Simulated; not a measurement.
Reactions of CH5BClFOSi, SMILES `FCB(Cl)O[SiH3]`.

Computed with an electronic-structure code on PBE0-D4/def2-TZVP structures; ΔE is electronic, products minus reactants. CCSD(T)/CBS is the MP2 limit (def2-TZVPP, def2-QZVPP) plus CCSD(T) − MP2 in def2-TZVPP, frozen cores. This one scheme is used for every species. Functionals use def2-TZVPP. No spin–orbit coupling; open shells (•) take unrestricted orbitals. For Br outer-core shells are correlated without core-valence functions, which leaves a few kJ/mol of doubt a bond. Scalar relativity is left out up to krypton. Each species was taken in one conformer, which may not be the lowest.

```tsv
reaction	ωB97M-V (kJ/mol)	CCSD(T)/CBS(def2) (kJ/mol)
`FCB(Cl)O[SiH3]` + NH₃ → `NB(Cl)O[SiH3]` + `CF`	-103	-103
`FCB(Cl)O[SiH3]` → `[SiH3]OBCl` + `[CH]F`	396	396
`FCB(Cl)O[SiH3]` + H₂O → `OB(Cl)CF` + `O[SiH3]`	13	18
`FCB(Cl)O[SiH3]` + H₂ → `CB(Cl)O[SiH3]` + H–F	-123	-133
`FCB(Cl)O[SiH3]` → `[SiH3]O[B]Cl`• + `[CH2]F`•	445	439
`FCB(Cl)O[SiH3]` + HBr → `[SiH3]OB(Cl)Br` + `CF`	-67	-73
`FCB(Cl)O[SiH3]` + CH₄ → `CB(Cl)CF` + `O[SiH3]`	131	131
`FCB(Cl)O[SiH3]` + `NC(O)O` → `OB(Cl)CF` + `NC(O)O[SiH3]`	14	18
`FCB(Cl)O[SiH3]` + HCl → `[SiH3]OB(Cl)Cl` + `CF`	-78	-79
`FCB(Cl)O[SiH3]` + `CN[SiH2]Cl` → `CN([SiH3])[SiH2]Cl` + `OB(Cl)CF`	47	48
```

Largest T1 diagnostic: 0.018, for `[CH]F`.

Wall times of runs on species here (2 to 13 atoms): PBE0-D4/def2-TZVPP single point (24 runs), 0.05 to 5.5 s each; PBE0-D4/def2-TZVP vibrational analysis (22 runs), 0.15 s to 3.2 min each. They ran on 2 to 4 threads of various AMD EPYC, Arm Neoverse and Intel Xeon processors (where recorded). Some hosts were shared, and the program was a development build.
